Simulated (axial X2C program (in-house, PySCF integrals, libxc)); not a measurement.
## KAt⁺: from Re and ωe to a spectrum

A bond curve at the CCSD(T) level, with spin–orbit coupling, was computed with an axial X2C code built on PySCF integrals (basis At dyall-cv3z [12s14p10d5f1g], K dyall-cv3z [11s12p6d3f] (cores contracted in-house)) for the state Ω = 3/2 (⟨Sz⟩ = 0.50, ⟨Lz⟩ = 1.00 at HF). Its fit gives Re = 3.6590 Å, ωe = 80.7 cm⁻¹, ωexe = 0.701 cm⁻¹ and αe = 3.585e-04 cm⁻¹; the masses are 209.9871 and 38.9637 u. Two-component means X2C with spin–orbit coupling and atomic mean-field Coulomb and Gaunt terms.

Correlated methods: 15 electrons correlated (number of frozen shells: At 5 s, 4 p, 3 d, 1 f; K 2 s, 1 p), 273 virtual spin orbitals or spinors in MP2, 90 natural virtuals in coupled cluster.

(1) Find the reduced mass, Be and the force constant.

(2) A Morse curve ties αe to the other constants (Pekeris). How well does that hold?

(3) Estimate De from a Morse curve and compare with the computed well depth of 0.315 eV to At + K+.

(4) Where do the fundamental and the first overtone lie?

(5) Estimate the centrifugal constant by the Kratzer relation.

The state is one determinant whose occupation by symmetry is held fixed; it was picked as the lowest of a PBE0 search that is not exhaustive. Dissociation energies refer to the lowest single-determinant-based atoms at the same level and basis. CCSD and (T) use frozen natural virtuals with an MP2 correction for the truncation; (T) itself is uncorrected, so its De runs slightly low. Other states lie close and PBE0, whose exact exchange favours high spin, may order them wrongly; the determinant shown need not be the ground state. The nearest other 2c determinant of the search, Ω = 1/2, lies 0.30 eV up at the distance of the search. With the outer-core shells frozen, correlated bond lengths of heavy atoms tend to come out a few hundredths of an ångström too long.

## Answers

(1) From the CCSD(T) values: μ = 32.8654 u. Be = 16.8576/(μ Re²) = 0.03831 cm⁻¹. k = 5.8918×10⁻⁷ μ ωe² = 0.126 mdyn/Å.

(2) αe(Morse) = 6Be²/ωe × (√(ωexe/Be) − 1) = 3.577e-04 cm⁻¹; the CCSD(T) curve gives 3.585e-04 cm⁻¹, a ratio of 1.00.

(3) De(Morse) = ωe²/(4ωexe) = 0.288 eV against 0.315 eV computed, a ratio of 0.91. For De the Morse form works well here.

(4) ν(1←0) = ωe − 2ωexe = 79.3 cm⁻¹; ν(2←0) = 2ωe − 6ωexe = 157.2 cm⁻¹.

(5) D = 4Be³/ωe² = 3.45e-08 cm⁻¹.

The run behind this (2 atoms in its input) took 49 s on one thread of Arm Neoverse V1. The host was shared with other jobs, which can slow a run.
